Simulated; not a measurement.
Ideal-gas functions of CBr$_{3}$F (`FC(Br)(Br)Br`) at 500 K and 1 bar, from a frequency run at PBE0-D4/def2-TZVP.

Molar mass 270.72 g/mol, point group C3v (symmetry number 3), electronic degeneracy 1, moments of inertia 471.711, 471.787, 805.949 u Å². Harmonic wavenumbers (cm⁻¹, unscaled): 149, 149, 221, 312, 312, 410, 749, 749, 1117.

Use S(trans) = R[1.5 ln M + 2.5 ln T − 1.1517]; rotational temperatures θ = 24.2544 K / I; S(rot) = R[ln(√π/σ · √(T³/θAθBθC)) + 1.5]; for each mode x = 1.438777 ν̃/T, S = R[x/(eˣ − 1) − ln(1 − e⁻ˣ)] and H = RT x/(eˣ − 1); 1 cm⁻¹ = 0.0119627 kJ/mol; R = 8.31446 J/(mol·K).

Problem. By hand: the entropy, in J/(mol·K).

Solution. Translation 189.5. Rotation: θ = 0.0514, 0.0514, 0.0301 K, giving 124.8. Vibration, mode by mode: 15.42, 15.42, 12.22, 9.48, 9.48, 7.41, 3.37, 3.37, 1.46, in all 77.6. Electronic 0.0. Sum 391.9 J/(mol·K).

Problem. By hand: H − E and G − E in kJ/mol, counted from the electronic energy.

Solution. Zero-point energy ½ × 4168 × 0.0119627 = 24.9; thermal vibration 19.9; translation, rotation and pV give 4 RT = 16.6. H − E = 61.4 kJ/mol, and G − E = 61.4 − 500 × 391.9/1000 = -134.5 kJ/mol.

Vibration gives 20 % of the entropy, 30.8 J/(mol·K) of it from the modes under 150 cm⁻¹: soft modes count most, and the harmonic formula is weakest for them.

Wall-clock times of runs on this molecule (5 atoms): PBE0-D4/def2-TZVP relaxation, 25 s; PBE0-D4/def2-TZVP vibrational analysis, 2 min. They ran on 4 threads of Arm Neoverse V2. The hosts were shared, so the times are rough. The program was a development build.
